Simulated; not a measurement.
Results of a calculation; reference values are marked as such.
Coulomb parameter of the 6d shell of the bohrium ion Bh+ in the model configuration [Rn] 5f14 6d5 7s1, as a second difference U = [E(n + 0.5) + E(n - 0.5) - 2 E(n)] / (0.5)^2 with all orbitals relaxed. "Bare": the charge of the atom changes with n. "Screened": the 7s shell takes up the change at fixed total charge, which measures U(6d,6d) + U(7s,7s) - 2 U(6d,7s). Code: a radial shooting solver on a logarithmic mesh with Libxc functionals. Model: Dirac Kohn-Sham, LDA (Slater exchange, Perdew-Wang correlation), spin-unpolarised, spherical densities, finite nucleus; open shells are shared between the two j in proportion to 2j + 1; Fermi nuclear charge, rms radius 5.97 fm (estimated from 0.836 A^(1/3) + 0.57 fm).

start: configuration [Rn] 5f14 6d5 7s1; E - E(n) (eV) 0.000
bare +0.5: configuration [Rn] 5f14 6d5.5 7s1; E - E(n) (eV) -5.060
bare -0.5: configuration [Rn] 5f14 6d4.5 7s1; E - E(n) (eV) 7.309
screened +0.5: configuration [Rn] 5f14 6d5.5 7s0.5; E - E(n) (eV) 1.187
screened -0.5: configuration [Rn] 5f14 6d4.5 7s1.5; E - E(n) (eV) -1.095

U(bare) = 8.994 eV, U(screened by 7s) = 0.368 eV.

Run times: 5 timed runs behind this needed 0.43 to 0.45 s of wall time each (median 0.45 s), on one thread (processor not recorded).
